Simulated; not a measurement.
Reaction: Br2 (molecular bromine, SMILES BrBr) → 2 Br (doublet) (the Br-Br bond breaks)
Each species at its own B3LYP-D3(BJ)/def2-TZVP minimum.

Total energies in hartree. Open shells are spin-unrestricted; no spin-orbit coupling. Cores are frozen in correlated methods (noble-gas shells, and filled d and f shells in the p block). No relativity. Spin-orbit terms, left out, reach several kcal/mol for Br and I, and more for heavier atoms.

| species | HF/cc-pVTZ | CCSD(T)/cc-pVTZ | HF/cc-pVQZ | CCSD(T)/cc-pVQZ | CCSDT(Q)/cc-pVQZ |
|---|---|---|---|---|---|
| 1: Br2 (SMILES BrBr) | -5144.91462 | -5145.27918 | -5144.92097 | -5145.32311 | -5145.32494 |
| 2: Br (doublet) | -2572.44509 | -2572.60263 | -2572.44802 | -2572.62195 | -2572.62273 |

Q: Work out the bond dissociation energy (enthalpy at 298 K, B3LYP-D3(BJ) rigid-rotor harmonic-oscillator terms) in kcal/mol: take Hartree-Fock from cc-pVQZ, extrapolate the CCSD(T) correlation energy as X^-3 (X = 3, 4), and add CCSDT(Q) - CCSD(T) in cc-pVQZ. The further terms named in the bracket sum to +0.00030 hartree. 1 hartree = 627.51 kcal/mol.

A: 
Species 1: correlation (64·(-0.40214) - 27·(-0.36456))/37 = -0.42956; step -0.00183; E1 = -5144.92097 + (-0.42956) + (-0.00183) = -5145.35236
Species 2: correlation (64·(-0.17393) - 27·(-0.15754))/37 = -0.18589; step -0.00078; E2 = -2572.44802 + (-0.18589) + (-0.00078) = -2572.63469
-1·E1 +2·E2 +0.00030 = 0.08328 hartree = 52.3 kcal/mol. From measured enthalpies of formation at 298 K: 46.1 kcal/mol (Active Thermochemical Tables 1.112 (ions: stationary electron), as tabulated in the package chemicals). The calculations leave out spin-orbit terms. The composite differs from it by +6.2 kcal/mol; core, relativistic and spin-orbit terms are not in it. The gap comes mainly from the missing spin-orbit coupling, which lowers each free Br atom by several kcal/mol but closed-shell Br2 very little, so leaving it out makes the bond look too strong.
